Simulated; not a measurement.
Results of a calculation; reference values are marked as such.
Question: All-electron atom: Cm+ in [Rn] 5f7 7s2. Code: a radial shooting solver on a logarithmic mesh with Libxc functionals. Model: scalar-relativistic Kohn-Sham, PBE, spin-polarised, spherical densities, finite nucleus; open shells are filled with parallel spins first (spin-orbit coupling, left out, can overturn this in heavy ions); Fermi nuclear charge, rms radius 5.8153 fm; hard spherical wall at 1.5 bohr. Some entries of the table are withheld. Estimate them.

| orbital | occ. | eigenvalue (eV) | <r^2> (bohr^2) |
|---|---|---|---|
| 1s down | 1 | -128484.3 | 0.0002317 |
| 1s up | 1 | -128484.3 | 0.0002317 |
| 2s up | 1 | -24261.61 | 0.003442 |
| 2s down | 1 | -24261.56 | 0.003442 |
| 2p up | 3 | -19817.46 | 0.003150 |
| 2p down | 3 | -19817.42 | 0.003150 |
| 3s up | 1 | -6067.904 | 0.02208 |
| 3s down | 1 | -6066.498 | 0.02207 |
| 3p up | 3 | -4846.773 | 0.02409 |
| 3p down | 3 | -4845.290 | 0.02408 |
| 3d up | 5 | -3851.565 | 0.02014 |
| 3d down | 5 | -3850.400 | 0.02014 |
| 4s up | 1 | -1454.638 | 0.1015 |
| 4s down | 1 | -1453.694 | 0.1016 |
| 4p up | 3 | -1058.247 | 0.1203 |
| 4p down | 3 | -1057.477 | 0.1203 |
| 4d up | 5 | -681.3937 | 0.1316 |
| 4d down | 5 | -680.5533 | 0.1315 |
| 4f up | 7 | -289.3973 | 0.1304 |
| 4f down | 7 | -288.0518 | 0.1301 |
| 5s up | 1 | -223.5808 | 0.4474 |
| 5s down | 1 | -219.5817 | 0.4445 |
| 5p up | 3 | -105.9907 | 0.5657 |
| 5p down | 3 | -101.0499 | 0.5630 |
| 5d up | 5 | 15.6443 | 0.6953 |
| 5d down | 5 | 21.1096 | 0.6937 |
| 6s up | 1 | 123.6871 | 0.9885 |
| 6s down | 1 | 128.0496 | 0.9919 |
| 5f up | 7 | 141.9430 | 0.8225 |
| 5f down | 0 | 147.5506 | 0.8227 |
| 6p up | 3 | 200.9082 | 0.9887 |
| 6p down | 3 | 204.7758 | 0.9918 |
| 6d up | 0 | 298.7059 | (1) |
| 6d down | 0 | 302.2775 | (2) |
| 6f up | 0 | 412.1133 | 0.8742 |
| 6f down | 0 | 415.5862 | 0.8740 |
| 7s up | 1 | (3) | 0.9446 |
| 7s down | 1 | (4) | 0.9439 |
| 7p up | 0 | 644.5891 | 0.9257 |
| 7p down | 0 | 648.3541 | 0.9251 |

Answer: 
(1) 6d up <r^2> (bohr^2): 0.9494
(2) 6d down <r^2> (bohr^2): 0.9512
(3) 7s up eigenvalue (eV): 544.1853
(4) 7s down eigenvalue (eV): 547.9762

The run behind this needed 0.29 s of wall time on one thread (processor not recorded).
